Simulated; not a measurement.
Candidate structures and what became of them. C2H10OSi2, drawn as C[SiH2][Si@@H](C)O. Multiplicity 1 throughout.

Atoms are numbered as in this geometry, which each start damages in one way:

```xyz
15

C      2.0659    -0.4761     0.1648
Si     0.8335     0.0124    -1.1485
Si    -1.0786     0.6212    -0.1699
C     -1.7386    -0.8096     0.8298
O     -0.7914     1.9578     0.8674
H      3.0204    -0.7723    -0.3164
H      1.6647    -1.3299     0.7483
H      2.2436     0.3842     0.8423
H      1.3658     1.1404    -1.9266
H      0.5852    -1.1316    -2.0378
H     -2.0604     0.9955    -1.1985
H     -1.9148    -1.6769     0.1611
H     -2.6926    -0.5141     1.3125
H     -0.9998    -1.0876     1.6093
H     -0.5030     2.6865     0.2621
```
Charge 0, spin multiplicity 1.

Level of theory: B3LYP (VWN5)/def2-TZVP, restricted.

```json
[
 {"": "A", "start": "H14 moved onto O5", "first stationary point": "minimum of the loosely bound pieces", "final structure": "complex of C2H8Si2 + H2O (closest contact H···H 2.4 Å), C=[SiH][SiH2]C.O", "point group": "C1", "ΔE (kcal/mol)": "64.5"},
 {"": "B", "start": "bond Si3-H11 stretched by 0.9 A", "first stationary point": "minimum", "final structure": "same bonds", "point group": "C1", "ΔE (kcal/mol)": "0.0"},
 {"": "C", "start": "all coordinates scaled by 1.20", "first stationary point": "minimum", "final structure": "same bonds", "point group": "C1", "ΔE (kcal/mol)": "0.0"},
 {"": "D", "start": "all coordinates scaled by 1.40", "first stationary point": "minimum", "final structure": "same bonds", "point group": "C1", "ΔE (kcal/mol)": "0.0"},
 {"": "E", "start": "positions of C1 and Si3 exchanged", "first stationary point": "minimum", "final structure": "C[C@@H](O)[SiH2][SiH3]", "point group": "C1", "ΔE (kcal/mol)": "53.7"}
]
```

ΔE is the electronic energy of the final structure above the lowest one found. Bonds are judged by distance (1.2 times the sum of covalent radii, 1.32 for bridging hydrogen, 1.5 where pieces are held stiffly; atoms across a flat four-ring of two O, N, S or halogen bridges, and doubly bridged s-block atoms, are not joined). These are local relaxations, not a global search.
A: Distances between the pieces and their soft modes are only loosely converged.
